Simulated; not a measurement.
Species: Ac+. Configuration: [Rn] 5f0.5 7s1.5 (fractional occupations, a model configuration). Calculated with a radial shooting solver on a logarithmic mesh with Libxc functionals: scalar-relativistic Kohn-Sham, PBEsol, spin-polarised, spherical densities, point nucleus; open shells are filled with parallel spins first (spin-orbit coupling, left out, can overturn this in heavy ions).

Normalised radial functions P(r) = r R(r), r in bohr:

r,7s down
0.00107,0.0223
0.001462,0.0271
0.002013,0.0324
0.002772,0.0378
0.003817,0.0423
0.005215,0.0446
0.007181,0.0426
0.00989,0.0335
0.01362,0.0149
0.01876,-0.0134
0.02562,-0.0449
0.03529,-0.0664
0.04859,-0.0550
0.06692,0.0012
0.09142,0.0728
0.1259,0.0888
0.1734,-0.0060
0.2388,-0.1229
0.3288,-0.0782
0.4492,0.1138
0.6186,0.1808
0.8519,-0.0456
1.173,-0.2880
1.603,-0.1928
2.207,0.2052
3.04,0.5386
4.186,0.5536
5.765,0.3205
7.875,0.1063
10.85,0.0166

7s down: eigenvalue -8.480 eV, 6 radial nodes at r = 0.0163, 0.0666, 0.171, 0.377, 0.812, 1.90 bohr, <r> = 4.03 bohr, 90 % of the charge inside 5.77 bohr.

The calculation behind this needed 0.41 s on one thread (processor not recorded).
